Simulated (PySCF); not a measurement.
Planning calculations on `COB(C#N)OC` (13 atoms, 52 electrons) with PySCF and density fitting. Hardware: one thread of an Arm Neoverse V1, shared host. Times on a shared machine are rough. SCF iterations of a TDDFT job count the ground state alone. Geometry: PBE0-D3(BJ)/def2-SVP.

Species: C3H6BNO2.
Atom-mapped SMILES: `[CH3:1][O:2][B:3]([C:4]#[N:5])[O:6][CH3:7]` (hydrogens: H8, H9, H10 on C1; H11, H12, H13 on C7)

| job | basis functions | grid | SCF iterations | other work |
| --- | --- | --- | --- | --- |
| NMR shieldings, KT2/pcSseg-1 | 149 | level 2 | 15 | 0 response iterations |
| NMR shieldings, LDA/pcSseg-1 | 149 | level 2 | 15 | 0 response iterations |
| geometry optimisation, PBE0-D3(BJ)/def2-SVP | 128 | level 1 | 43 | 6 gradients |
| NMR shieldings and populations, PBE0/6-31G | 75 | level 2 | 14 | 5 response iterations, charges and field gradients |
| NMR shieldings and populations, PBE0/STO-3G | 41 | level 2 | 13 | 5 response iterations, charges and field gradients |
| NMR shieldings, CAM-B3LYP/pcSseg-1 | 149 | level 2 | 13 | 6 response iterations |
| NMR shieldings, HF/pcSseg-1 | 149 | level 2 | 12 | 8 response iterations |
| NMR shieldings, B97-2/pcSseg-1 | 149 | level 2 | 14 | 5 response iterations |
| NMR shieldings, BLYP/pcSseg-1 | 149 | level 2 | 16 | 0 response iterations |
| NMR shieldings, PBE0/pcSseg-1 | 149 | level 2 | 14 | 5 response iterations |

(1) Sort the jobs into tiers of rough cost, cheapest first; a new tier starts where the time jumps by half or more.

(2) What do these jobs cost together, and what share goes to the dearest?

(3) How much memory did the process hold at its peak in each job?

## Answers

(1) 
- roughly 3 core-seconds: NMR shieldings and populations, PBE0/STO-3G
- about 6 to 7 core-seconds: NMR shieldings, HF/pcSseg-1; NMR shieldings and populations, PBE0/6-31G
- about 11 to 19 core-seconds: NMR shieldings, B97-2/pcSseg-1; NMR shieldings, PBE0/pcSseg-1; NMR shieldings, LDA/pcSseg-1; NMR shieldings, CAM-B3LYP/pcSseg-1; NMR shieldings, KT2/pcSseg-1; NMR shieldings, BLYP/pcSseg-1
- about 30 core-seconds: geometry optimisation, PBE0-D3(BJ)/def2-SVP

Within a tier the order means little. The dearest job ran the most SCF iterations (43 against 13 for the cheapest). Dearest over cheapest: a factor of about 10.

(2) About 2.4 core-minutes, of which geometry optimisation, PBE0-D3(BJ)/def2-SVP takes about 25 %.

(3) NMR shieldings and populations, PBE0/STO-3G: 0.39 GiB; NMR shieldings and populations, PBE0/6-31G: 0.47 GiB; geometry optimisation, PBE0-D3(BJ)/def2-SVP: 0.47 GiB; NMR shieldings, HF/pcSseg-1: 0.71 GiB; NMR shieldings, LDA/pcSseg-1: 0.72 GiB; NMR shieldings, B97-2/pcSseg-1: 0.76 GiB; NMR shieldings, PBE0/pcSseg-1: 0.76 GiB; NMR shieldings, KT2/pcSseg-1: 0.76 GiB; NMR shieldings, BLYP/pcSseg-1: 0.76 GiB; NMR shieldings, CAM-B3LYP/pcSseg-1: 0.84 GiB.
